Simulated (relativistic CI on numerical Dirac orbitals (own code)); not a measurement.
## Energy levels of Mc LXXVII

Calculated at this level of theory: Dirac-Coulomb-Breit CI, separate exchange-only KLI orbitals for each configuration, model QED, unscaled Slater integrals (own radial code, finite nucleus).

Configuration list (outside the closed core [Ar] 3d10): 4s2 4p6 4d3, 4s2 4p6 4d2 4f, 4s2 4p5 4d4, 4s 4p6 4d4, 4s 4p6 4d3 4f, 4s2 4p6 4d 4f 5s, 4s2 4p6 4d2 5s, 4s2 4p6 4d2 5p, 4s2 4p5 4d3 5s, 4s2 4p6 4d2 5d, 4s2 4p6 4d 4f2, 4s2 4p6 4f3, 4s 4p6 4d 4f3, 4s2 4p6 4f2 5s, 4s2 4p6 4f2 5p, 4s2 4p6 4d 5s2, 4s2 4p6 4f 5s2, 4s 4p6 4d 4f 5s2, 4s2 4p6 5s2 5p. Double excitations out of closed p, d and f shells are left out; levels of such configurations are missing from the list, as are those of other unlisted configurations, and high levels can miss mixing partners. These lack a partner that the ground configuration has and come out too high: 4s2 4p5 4d3 5s, 4s2 4p6 4d2 5d.

The lowest level is 4s2 4p6 4d3 2D_3/2, with 44 % of that term; Hund's rules for 4s2 4p6 4d3 give 4F with J = 3/2, of which the calculation keeps J, while another term leads.

```csv
No.,Configuration,Term,J,E (10³ cm⁻¹),%,Landé g,jj configuration (%)
1,4s2 4p6 4d3,2D,3/2,0.0,44,0.765,4d3/2^3 (100)
2,4s2 4p6 4d3,4F,5/2,1418.0,77,1.059,4d3/2^2 4d5/2 (100)
3,4s2 4p6 4d3,4P,3/2,1448.9,38,1.140,4d3/2^2 4d5/2 (100)
4,4s2 4p6 4d3,2H,9/2,1480.2,51,1.013,4d3/2^2 4d5/2 (100)
5,4s2 4p6 4d3,4P,1/2,1482.9,55,1.749,4d3/2^2 4d5/2 (100)
6,4s2 4p6 4d3,2G,7/2,1484.9,51,1.022,4d3/2^2 4d5/2 (100)
7,4s2 4p6 4d3,2D,5/2,1633.0,55,1.183,4d3/2^2 4d5/2 (100)
8,4s2 4p5 4d4,2P°,3/2,2644.1,20,1.359,4p3/2^3 4d3/2^4 (99)
9,4s2 4p6 4d3,4F,7/2,2886.5,75,1.141,4d3/2 4d5/2^2 (100)
10,4s2 4p6 4d3,4F,9/2,2921.3,46,1.121,4d3/2 4d5/2^2 (100)
11,4s2 4p6 4d3,4P,3/2,2943.9,39,1.078,4d3/2 4d5/2^2 (100)
12,4s2 4p6 4d3,2P,1/2,2963.2,55,1.562,4d3/2 4d5/2^2 (100)
13,4s2 4p6 4d3,4P,5/2,2963.2,50,1.341,4d3/2 4d5/2^2 (100)
14,4s2 4p6 4d3,2H,11/2,2978.1,100,1.077,4d3/2 4d5/2^2 (100)
15,4s2 4p6 4d3,2F,7/2,3025.8,72,1.064,4d3/2 4d5/2^2 (100)
16,4s2 4p6 4d3,2F,5/2,3031.0,48,1.057,4d3/2 4d5/2^2 (100)
17,4s2 4p6 4d3,2D,3/2,3150.6,86,0.834,4d3/2 4d5/2^2 (100)
18,4s2 4p5 4d4,4D°,5/2,4008.6,30,1.438,4p3/2^3 4d3/2^3 4d5/2 (99)
19,4s2 4p5 4d4,4P°,1/2,4062.8,27,1.659,4p3/2^3 4d3/2^3 4d5/2 (99)
20,4s2 4p5 4d4,2D°,3/2,4070.1,26,1.290,4p3/2^3 4d3/2^3 4d5/2 (99)
21,4s2 4p5 4d4,2F°,7/2,4072.7,26,1.181,4p3/2^3 4d3/2^3 4d5/2 (98)
22,4s2 4p5 4d4,4F°,9/2,4073.8,26,1.161,4p3/2^3 4d3/2^3 4d5/2 (99)
23,4s2 4p5 4d4,2H°,11/2,4103.1,32,1.123,4p3/2^3 4d3/2^3 4d5/2 (99)
24,4s2 4p5 4d4,2F°,7/2,4124.9,22,1.103,4p3/2^3 4d3/2^3 4d5/2 (98)
25,4s2 4p5 4d4,2F°,5/2,4153.9,25,1.030,4p3/2^3 4d3/2^3 4d5/2 (97)
26,4s2 4p5 4d4,4D°,3/2,4193.9,20,1.347,4p3/2^3 4d3/2^3 4d5/2 (98)
27,4s2 4p5 4d4,4D°,5/2,4202.0,21,1.181,4p3/2^3 4d3/2^3 4d5/2 (95)
28,4s2 4p5 4d4,2G°,9/2,4221.1,33,1.101,4p3/2^3 4d3/2^3 4d5/2 (99)
29,4s2 4p5 4d4,2F°,5/2,4239.1,25,0.916,4p3/2^3 4d3/2^3 4d5/2 (71)
30,4s2 4p5 4d4,2F°,7/2,4245.4,26,1.123,4p3/2^3 4d3/2^3 4d5/2 (99)
31,4s2 4p5 4d4,2D°,3/2,4287.1,26,0.830,4p3/2^3 4d3/2^3 4d5/2 (63)
32,4s2 4p5 4d4,4D°,1/2,4295.0,22,0.749,4p3/2^3 4d3/2^3 4d5/2 (57)
33,4s2 4p6 4d3,2G,9/2,4390.6,45,1.177,4d5/2^3 (100)
34,4s2 4p6 4d2 4f,4H°,7/2,4394.8,44,0.814,4d3/2^2 4f5/2 (99)
35,4s2 4p6 4d2 4f,4I°,9/2,4404.7,56,0.812,4d3/2^2 4f5/2 (99)
36,4s2 4p6 4d3,2P,3/2,4466.3,47,1.176,4d5/2^3 (100)
37,4s2 4p6 4d3,2D,5/2,4522.8,56,1.177,4d5/2^3 (100)
38,4s2 4p6 4d2 4f,2F°,5/2,4609.6,44,0.839,4d3/2^2 4f5/2 (99)
39,4s2 4p6 4d2 4f,2P°,1/2,4611.1,27,0.721,4d3/2^2 4f5/2 (57)
40,4s2 4p6 4d2 4f,2D°,3/2,4867.8,28,0.810,4d3/2^2 4f5/2 (62)
41,4s2 4p6 4d2 4f,4G°,5/2,4913.1,27,0.833,4d3/2^2 4f5/2 (63)
42,4s2 4p6 4d2 4f,2F°,7/2,4961.4,28,1.073,4d3/2^2 4f7/2 (94)
43,4s2 4p6 4d2 4f,4I°,11/2,4993.5,28,1.009,4d3/2^2 4f7/2 (94)
44,4s2 4p6 4d2 4f,2D°,5/2,4996.5,26,1.165,4d3/2^2 4f7/2 (90)
45,4s2 4p6 4d2 4f,4H°,9/2,5002.1,30,1.030,4d3/2^2 4f7/2 (94)
46,4s2 4p6 4d2 4f,4P°,3/2,5011.5,27,1.445,4d3/2^2 4f7/2 (92)
47,4s2 4p6 4d2 4f,2F°,7/2,5163.9,35,1.131,4d3/2^2 4f7/2 (93)
48,4s2 4p5 4d4,6D°,7/2,5438.8,28,1.380,4p3/2^3 4d3/2^2 4d5/2^2 (97)
49,4s2 4p5 4d4,6D°,9/2,5447.6,25,1.236,4p3/2^3 4d3/2^2 4d5/2^2 (98)
50,4s2 4p5 4d4,4P°,1/2,5480.3,34,1.598,4p3/2^3 4d3/2^2 4d5/2^2 (99)
51,4s2 4p5 4d4,4G°,11/2,5490.8,35,1.183,4p3/2^3 4d3/2^2 4d5/2^2 (99)
52,4s2 4p5 4d4,4F°,3/2,5491.8,26,1.305,4p3/2^3 4d3/2^2 4d5/2^2 (98)
53,4s2 4p5 4d4,6P°,5/2,5504.9,24,1.361,4p3/2^3 4d3/2^2 4d5/2^2 (99)
54,4s2 4p5 4d4,4I°,13/2,5521.9,45,1.140,4p3/2^3 4d3/2^2 4d5/2^2 (99)
55,4s2 4p5 4d4,4F°,7/2,5527.0,21,1.066,4p3/2^3 4d3/2^2 4d5/2^2 (98)
56,4s2 4p5 4d4,4G°,11/2,5540.4,30,1.142,4p3/2^3 4d3/2^2 4d5/2^2 (99)
57,4s2 4p5 4d4,2K°,15/2,5547.0,57,1.109,4p3/2^3 4d3/2^2 4d5/2^2 (100)
58,4s2 4p5 4d4,2G°,9/2,5551.1,31,1.147,4p3/2^3 4d3/2^2 4d5/2^2 (98)
59,4s2 4p5 4d4,4F°,7/2,5556.4,27,1.222,4p3/2^3 4d3/2^2 4d5/2^2 (96)
60,4s2 4p5 4d4,4F°,5/2,5562.0,22,1.078,4p3/2^3 4d3/2^2 4d5/2^2 (98)
61,4s2 4p5 4d4,2H°,9/2,5578.9,39,1.068,4p3/2^3 4d3/2^2 4d5/2^2 (97)
62,4s2 4p5 4d4,4D°,5/2,5579.1,27,1.222,4p3/2^3 4d3/2^2 4d5/2^2 (95)
63,4s2 4p5 4d4,4P°,3/2,5579.3,26,1.415,4p3/2^3 4d3/2^2 4d5/2^2 (96)
64,4s2 4p5 4d4,4D°,7/2,5603.3,28,1.137,4p3/2^3 4d3/2^2 4d5/2^2 (92)
65,4s2 4p5 4d4,2I°,13/2,5612.8,57,1.083,4p3/2^3 4d3/2^2 4d5/2^2 (99)
66,4s2 4p5 4d4,2H°,11/2,5614.8,51,1.073,4p3/2^3 4d3/2^2 4d5/2^2 (91)
67,4s2 4p5 4d4,2F°,5/2,5615.4,30,1.019,4p3/2^3 4d3/2^2 4d5/2^2 (94)
68,4s2 4p5 4d4,2G°,9/2,5615.5,36,1.113,4p3/2^3 4d3/2^2 4d5/2^2 (94)
69,4s2 4p5 4d4,2D°,3/2,5645.8,42,0.818,4p3/2^3 4d3/2^2 4d5/2^2 (97)
70,4s2 4p5 4d4,4G°,7/2,5654.4,26,1.101,4p3/2^3 4d3/2^2 4d5/2^2 (80)
```

Energies count from the lowest computed level; ° marks odd parity. Filled j subshells are mostly left out of the jj labels.

The mean weight of the leading LS term, summed over parents, in these 70 levels is 38 %, and that of the leading jj configuration (from the same eigenvectors) 95 %, so jj coupling describes them better and the LS labels are nominal.

At this charge energies of transitions that change n are usually good to better than 1 %, and those within a shell (Δn = 0) to a few per cent.

LS names give the leading component of a level, which can be under half, so a name can repeat, a term be missing and a line seem to break the LS rules.

Run time: the calculation behind this took 1.5 s on one thread of Arm Neoverse V2. The host was shared with other jobs, which can slow a run.
